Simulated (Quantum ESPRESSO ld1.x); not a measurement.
The numbers below are computed, except where a source is named.
All-electron atom: the einsteinium ion Es4+ in [Rn] 5f9.

Level of theory: scalar-relativistic Kohn-Sham, LDA (Slater exchange, VWN5 correlation), spin-polarised, spherical densities, point nucleus; open shells are filled with parallel spins first (ld1.x of Quantum ESPRESSO 7.5).

Energy parts (hartree):
| part | energy |
|---|---|
| total | -33811.559 |
| kinetic | 41294.054 |
| electron-nucleus | -86865.386 |
| Hartree | 12282.568 |
| exchange-correlation | -522.794 |

Orbitals (lengths in bohr, moments of r in powers of bohr; <r^-3> diverges for s and p1/2):
| orbital | occ. | eigenvalue (hartree) | <r^-3> | <1/r> |
|---|---|---|---|---|
| 1s down | 1 | -5120.00 | - | 141.8 |
| 1s up | 1 | -5120.00 | - | 141.8 |
| 2s up | 1 | -986.699 | - | 33.42 |
| 2s down | 1 | -986.697 | - | 33.42 |
| 2p up | 3 | -795.432 | 65370 | 26.55 |
| 2p down | 3 | -795.430 | 65370 | 26.55 |
| 3s up | 1 | -256.132 | - | 12.20 |
| 3s down | 1 | -256.106 | - | 12.21 |
| 3p up | 3 | -204.007 | 16330 | 10.30 |
| 3p down | 3 | -203.979 | 16330 | 10.31 |
| 3d up | 5 | -164.179 | 1685 | 9.472 |
| 3d down | 5 | -164.157 | 1685 | 9.473 |
| 4s up | 1 | -69.2283 | - | 5.347 |
| 4s down | 1 | -69.2086 | - | 5.346 |
| 4p up | 3 | -52.2753 | 4465 | 4.591 |
| 4p down | 3 | -52.2570 | 4464 | 4.591 |
| 4d up | 5 | -37.1209 | 425.9 | 4.142 |
| 4d down | 5 | -37.1007 | 425.9 | 4.143 |
| 4f up | 7 | -21.6896 | 98.00 | 3.805 |
| 4f down | 7 | -21.6616 | 98.02 | 3.806 |
| 5s up | 1 | -17.2554 | - | 2.472 |
| 5s down | 1 | -17.1727 | - | 2.477 |
| 5p up | 3 | -11.8240 | 1151 | 2.100 |
| 5p down | 3 | -11.7225 | 1158 | 2.104 |
| 5d up | 5 | -6.64672 | 92.37 | 1.766 |
| 5d down | 5 | -6.53259 | 92.87 | 1.769 |
| 6s up | 1 | -3.83370 | - | 1.074 |
| 6s down | 1 | -3.73821 | - | 1.065 |
| 6p up | 3 | -2.48781 | 200.0 | 0.8521 |
| 6p down | 3 | -2.41929 | 192.8 | 0.8403 |
| 5f up | 7 | -1.90386 | 11.92 | 1.255 |
| 5f down | 2 | -1.79467 | 11.74 | 1.244 |
| 6d up | 0 | -1.31436 | 10.20 | 0.6017 |
| 6d down | 0 | -1.28059 | 9.573 | 0.5888 |
| 7s up | 0 | -1.25531 | - | 0.4726 |
| 7s down | 0 | -1.23727 | - | 0.4676 |

The highest occupied level is 5f down at -48.835 eV. Summed over all electrons, <r^2> = 44.94 bohr^2, which gives a Langevin (diamagnetic) susceptibility term of -35.6 x 10^-6 cm^3/mol.

The run behind this took 1.9 s on one thread (processor not recorded).
